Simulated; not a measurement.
All-electron atom: Np30+ in [Kr] 4d10 4f14 5s2 5p1.

Calculated with a radial shooting solver on a logarithmic mesh with Libxc functionals: scalar-relativistic Kohn-Sham, BLYP, spin-polarised, spherical densities, finite nucleus; open shells are filled with parallel spins first (spin-orbit coupling, left out, can overturn this in heavy ions); Fermi nuclear charge, rms radius 5.7436 fm.

Energy parts (Ry):
total: -56706.8644
kinetic: 67029.4896
electron-nucleus: -139758.2045
Hartree: 16920.2069
exchange-correlation: -898.3565

Orbitals (lengths in bohr, moments of r in powers of bohr; <r^-3> diverges for s and p1/2):
| orbital | occ. | eigenvalue (Ry) | <r^4> | <r^-3> |
|---|---|---|---|---|
| 1s up | 1 | -8813.062 | 1.850e-07 | - |
| 1s down | 1 | -8813.036 | 1.850e-07 | - |
| 2s up | 1 | -1706.216 | 0.00002516 | - |
| 2s down | 1 | -1706.202 | 0.00002516 | - |
| 2p up | 3 | -1424.229 | 0.00002311 | 49790 |
| 2p down | 3 | -1424.208 | 0.00002311 | 49780 |
| 3s up | 1 | -478.0411 | 0.0008827 | - |
| 3s down | 1 | -478.0247 | 0.0008827 | - |
| 3p up | 3 | -399.8523 | 0.001058 | 12170 |
| 3p down | 3 | -399.8343 | 0.001058 | 12170 |
| 3d up | 5 | -333.1177 | 0.0008148 | 1341 |
| 3d down | 5 | -333.1001 | 0.0008147 | 1341 |
| 4s up | 1 | -166.5126 | 0.01722 | - |
| 4s down | 1 | -166.4815 | 0.01720 | - |
| 4p up | 3 | -140.6999 | 0.02355 | 3287 |
| 4p down | 3 | -140.6653 | 0.02351 | 3288 |
| 4d up | 5 | -115.1592 | 0.02835 | 334.8 |
| 4d down | 5 | -115.1191 | 0.02826 | 335.1 |
| 4f up | 7 | -88.39840 | 0.02856 | 76.98 |
| 4f down | 7 | -88.35606 | 0.02840 | 77.08 |
| 5s up | 1 | -78.40869 | 0.2220 | - |
| 5s down | 1 | -78.19410 | 0.2215 | - |
| 5p up | 1 | -69.01253 | 0.3087 | 1045 |
| 5p down | 0 | -68.77848 | 0.3089 | 1048 |
| 5d up | 0 | -58.95824 | 0.4236 | 105.3 |
| 5d down | 0 | -58.72432 | 0.4256 | 105.3 |
| 6s up | 0 | -46.37040 | 1.641 | - |
| 6s down | 0 | -46.29615 | 1.662 | - |

The highest occupied level is 5p up at -938.96 eV. For comparison, the ionisation energy in NIST's Atomic Spectra Database is 1020 eV (theoretical). In exact Kohn-Sham theory the highest level is minus the ionisation energy; the functional's error, spin-orbit coupling or QED terms that a run lacks, the filling of open shells and the uncertainty of a tabulated value can all part the two. The spin density at the nucleus is -46.28 e/bohr^3 (1s -13.20, 2s 4.18, 3s 5.11, 4s -0.20, 5s -42.16). The electron density at the nucleus is 7.473e+06 e/bohr^3 (large components only). Summed over all electrons, <r^2> = 5.906 bohr^2, which gives a Langevin (diamagnetic) susceptibility term of -4.68 x 10^-6 cm^3/mol.

Cost: the calculation behind this took 0.28 s of wall time on one thread (processor not recorded).
